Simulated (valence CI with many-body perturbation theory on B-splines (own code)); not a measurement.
**Hyperfine factors and g values of Fl¹⁰⁹⁺**

Calculated by configuration interaction combined with many-body perturbation theory (CI+MBPT): three valence electrons over a frozen Dirac-Fock core [He], a basis of 11 s, 11 p, 9 d, 7 f, 5 g, 2 h, 1 i functions for each j, with the one-electron correlation potential Σ1, the two-electron term Σ2, the three-electron term Σ3, Breit, model QED; selected CI, second order for the rest (own B-spline code, finite nucleus).

The last digits are not significant, and no measured levels were compared; by estimate large intervals hold to a few tenths of a per cent, small ones and those within an open d or f shell to about a per cent. The start configuration was taken from a lighter ion of the sequence.

A/g_I is the dipole constant over the nuclear g factor μ/I (μ in nuclear magnetons, uniformly magnetised nucleus), B/Q the quadrupole constant per barn. Both hold the static response of the core; the bare values leave it out. Large factors of s and p1/2 electrons are usually good to 5 to 10 %; those of open d and f shells near neutrality can be off by tens of per cent, and small factors of p3/2, d and f electrons come from cancelling terms and can be off by a factor of two or in sign, in half-filled shells by more. B is blank for J = 1/2, where it vanishes, and for nearly pure S terms. Energies count from the lowest level.

Levels are named by their leading jj configuration (3d3/2^4 stands for four electrons in 3d with j = 3/2), which in mixed levels can hold well under half, so a name can repeat and another be missing. Letters in brackets count levels of one name in rising energy.

```
                     Level  E (× 10³ cm⁻¹)      g  A/g_I (MHz)  A/g_I bare  B/Q (MHz/b)  B/Q bare
        (2s^2 2p1/2) J=1/2            0.00  0.516     1.30e+08    1.30e+08                       
        (2s 2p1/2^2) J=1/2          3907.7  1.872     3.00e+08    2.97e+08                       
        (2s^2 2p3/2) J=3/2          102180  1.242      3640000     3700000      8130000   8140000
(2s 2p1/2 2p3/2) J=3/2 [a]          104470  1.557     6.07e+07    6.00e+07      6230000   6240000
    (2s 2p1/2 2p3/2) J=5/2          104720  1.223     8.87e+07    8.81e+07      7710000   7720000
(2s 2p1/2 2p3/2) J=3/2 [b]          106010  0.914      3150000     3580000      3780000   3790000
    (2s 2p1/2 2p3/2) J=1/2          106070  1.274    -1.38e+08   -1.37e+08                       
     (2p1/2^2 2p3/2) J=3/2          109930  1.245      3430000     3610000      7980000   7990000
        (2s 2p3/2^2) J=5/2          206990  1.363     6.36e+07    6.31e+07       390000    390000
        (2s 2p3/2^2) J=1/2          208710  1.849     3.04e+08    3.01e+08                       
        (2s 2p3/2^2) J=3/2          208740  1.120    -5.65e+07   -5.57e+07      -317000   -317000
     (2p1/2 2p3/2^2) J=3/2          211220  1.388    -2.21e+07   -2.18e+07       159000    159000
     (2p1/2 2p3/2^2) J=5/2          211290  1.097     2.90e+07    2.91e+07        -9850     -9860
     (2p1/2 2p3/2^2) J=1/2          212290  0.515     1.31e+08    1.31e+08                       
           (2s^2 3s) J=1/2          264380  1.940     8.93e+07    8.86e+07                       
        (2s^2 3p1/2) J=1/2          265500  0.622     4.09e+07    4.08e+07                       
   (2s 2p1/2 3s) J=1/2 [a]          266510  2.330     1.90e+08    1.88e+08                       
       (2s 2p1/2 3s) J=3/2          266730  1.440     1.74e+08    1.73e+08      -268000   -268000
(2s 2p1/2 3p1/2) J=1/2 [a]          267360  0.176      4830000     5550000                       
   (2s 2p1/2 3s) J=1/2 [b]          267460  0.532     1.57e+08    1.56e+08                       
    (2s 2p1/2 3p1/2) J=3/2          267550  0.994     1.58e+08    1.57e+08      -252000   -252000
(2s 2p1/2 3p1/2) J=1/2 [b]          268650  1.815     3.08e+08    3.06e+08                       
        (2p1/2^2 3s) J=1/2          271120  1.943     8.85e+07    8.77e+07                       
     (2p1/2^2 3p1/2) J=1/2          271820  0.605     4.14e+07    4.13e+07                       
        (2s^2 3p3/2) J=3/2          295720  1.293      1180000     1210000      2780000   2790000
        (2s^2 3d3/2) J=3/2          296440  0.760       789000      792000       554000    556000
(2s 2p1/2 3p3/2) J=3/2 [a]          297820  1.396     1.57e+07    1.55e+07      2720000   2720000
    (2s 2p1/2 3p3/2) J=5/2          298060  1.252     8.76e+07    8.69e+07      2500000   2500000
(2s 2p1/2 3p3/2) J=3/2 [b]          298180  1.161     4.42e+07    4.40e+07       805000    805000
    (2s 2p1/2 3p3/2) J=1/2          298230  1.362    -1.43e+08   -1.42e+08                       
(2s 2p1/2 3d3/2) J=3/2 [a]          298440  0.590    -1.78e+07   -1.75e+07       525000    526000
    (2s 2p1/2 3d3/2) J=5/2          298680  0.933     8.73e+07    8.67e+07       298000    300000
(2s 2p1/2 3d3/2) J=3/2 [b]          298840  1.046     7.68e+07    7.60e+07       317000    317000
    (2s 2p1/2 3d3/2) J=1/2          298910  0.471    -1.44e+08   -1.43e+08                       
     (2p1/2^2 3p3/2) J=3/2          302200  1.292      1000000     1050000      2740000   2740000
        (2s^2 3d5/2) J=5/2          302510  1.163       248000      247000       509000    511000
     (2p1/2^2 3d3/2) J=3/2          302760  0.759       641000      640000       525000    527000
(2s 2p1/2 3d5/2) J=5/2 [a]          304510  1.283     1.73e+07    1.70e+07       499000    501000
    (2s 2p1/2 3d5/2) J=7/2          304760  1.171     6.23e+07    6.18e+07       236000    237000
(2s 2p1/2 3d5/2) J=5/2 [b]          304900  1.044      8010000     8080000       575000    576000
```

Cost: the calculation behind this took 1.8 min on one thread of Arm Neoverse V1. The host was shared, so the time is rough.
